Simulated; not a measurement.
Program: an electronic-structure code.

Input file:

```yaml
crystal:
  periodic: [false, false, false]
  atoms:
    - { symbol: C, position_ang: [-2.18351, 1.659535, 1.457883] }
    - { symbol: C, position_ang: [-1.339298, 1.175645, 0.716171] }
    - { symbol: In, position_ang: [0.10702, 0.310124, -0.519987] }
    - { symbol: C, position_ang: [1.328307, -1.440702, -0.419631] }
    - { symbol: F, position_ang: [0.378218, 1.403689, -2.137052] }
    - { symbol: H, position_ang: [-2.927712, 2.094224, 2.103121] }
    - { symbol: H, position_ang: [0.774037, -2.270454, 0.04019] }
    - { symbol: H, position_ang: [2.214386, -1.219754, 0.193823] }
    - { symbol: H, position_ang: [1.648551, -1.712286, -1.434508] }
basis:
  gaussian: { orbitals: def2-SVP }
hamiltonian:
  xc: r2scan
  dispersion: d4
neb:
  order_check: false
  images: 7
  f_tol: 0.05
  max_iterations: 8
  initial_path: linear
  final_atoms:
    - { symbol: C, position_ang: [-2.3657651, 2.09034942, 1.23961698] }
    - { symbol: C, position_ang: [-1.46351499, 1.36351774, 0.69492456] }
    - { symbol: In, position_ang: [0.02065688, 0.4212663, -0.50495383] }
    - { symbol: C, position_ang: [1.18540412, -1.35821099, -0.29514842] }
    - { symbol: F, position_ang: [0.3028554, 1.51165494, -2.11418635] }
    - { symbol: H, position_ang: [-1.85537217, 0.93756877, 1.75658639] }
    - { symbol: H, position_ang: [0.5971079, -2.14615291, 0.19446438] }
    - { symbol: H, position_ang: [2.06865488, -1.13143133, 0.31971586] }
    - { symbol: H, position_ang: [1.50997209, -1.68854094, -1.29100958] }
  n_images: 5
```

Run as:

```bash
$ dft run input.yaml --threads 2 --pin off --max-ram 3072MiB --backend cpu --events-out ev --progress --plain --runs-dir out
```

Question: What happens when this is run?

Answer: The program refused the input.

```
Error: YAML parse error: error: line 34 column 3: unknown field `n_images`, expected one of images, spring, climbing, order_check, relax_end_points, f_tol, exx_force_gate, max_iterations, max_displacement, density_extrapolation, optimiser, initial_path, freeze_fraction, magnetization_jump, magnetization_bend, levels_near_fermi, parallel_images, constraints, final_atoms
  --> <input>:34:3
   |
32 |     - { symbol: H, position_ang: [2.06865488, -1.13143133, 0.319715…
33 |     - { symbol: H, position_ang: [1.50997209, -1.68854094, -1.29100…
34 |   n_images: 5
   |   ^ unknown field `n_images`, expected one of images, spring, climbing, order_check, relax_end_points, f_tol, exx_force_gate, max_iterations, max_displacement, density_extrapolation, optimiser, initial_path, freeze_fraction, magnetization_jump, magnetization_bend, levels_near_fermi, parallel_images, constraints, final_atoms
```

Cost: the r2SCAN-D4/def2-SVP path search behind this (9 atoms in its input) lasted 0.02 s of wall time on 2 threads of Arm Neoverse V1. The host was shared, so the time is rough. The program was a development build.
